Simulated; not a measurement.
All-electron atom: Pd IX in [Kr] 4d2 (the NIST ground configuration).

All-electron calculation, Dirac Kohn-Sham, B86b exchange with PBE correlation, spin-unpolarised, spherical densities, finite nucleus; open shells fill j = l - 1/2 first; Fermi nuclear charge, rms radius 4.5318 fm. Program: a radial shooting solver on a logarithmic mesh with Libxc functionals.

Energy parts (Ry):
part                        energy
total                 -10059.50414
kinetic                10509.77816
electron-nucleus      -23971.64738
Hartree                 3681.93665
exchange-correlation    -279.57158

Orbitals (lengths in bohr, moments of r in powers of bohr; r(90%) holds 90 % of the orbital's charge):
1s1/2: occ. 2; eigenvalue (Ry) -1786.220; r(90%) 0.0571
2s1/2: occ. 2; eigenvalue (Ry) -270.1367; r(90%) 0.214
2p1/2: occ. 2; eigenvalue (Ry) -251.3610; r(90%) 0.192
2p3/2: occ. 4; eigenvalue (Ry) -239.6437; r(90%) 0.198
3s1/2: occ. 2; eigenvalue (Ry) -57.49430; r(90%) 0.558
3p1/2: occ. 2; eigenvalue (Ry) -50.09039; r(90%) 0.558
3p3/2: occ. 4; eigenvalue (Ry) -48.03855; r(90%) 0.574
3d3/2: occ. 4; eigenvalue (Ry) -34.95569; r(90%) 0.561
3d5/2: occ. 6; eigenvalue (Ry) -34.54515; r(90%) 0.566
4s1/2: occ. 2; eigenvalue (Ry) -16.30402; r(90%) 1.29
4p1/2: occ. 2; eigenvalue (Ry) -13.87876; r(90%) 1.37
4p3/2: occ. 4; eigenvalue (Ry) -13.49076; r(90%) 1.40
4d3/2: occ. 2; eigenvalue (Ry) -9.58699; r(90%) 1.62
4d5/2: occ. 0; eigenvalue (Ry) -9.52518; r(90%) 1.63

The highest occupied level is 4d3/2 at -130.44 eV. Summed over all electrons, <r^2> = 13.83 bohr^2, which gives a Langevin (diamagnetic) susceptibility term of -10.9 x 10^-6 cm^3/mol. The electron density at the nucleus is 1.329e+05 e/bohr^3. For comparison, the ionisation energy in NIST's Atomic Spectra Database is 141 eV (theoretical). In exact Kohn-Sham theory the highest level is minus the ionisation energy, but local and semilocal functionals leave it too shallow, through self-interaction and a potential that decays too fast; potentials with the right tail come closer.

Beside tabulated values, note that spin-unpolarised runs miss the spin-polarisation part of the exchange energy of open shells.

Run time: the calculation behind this needed 0.14 s (wall time) on one thread of Arm Neoverse N1. The host was shared with other jobs.
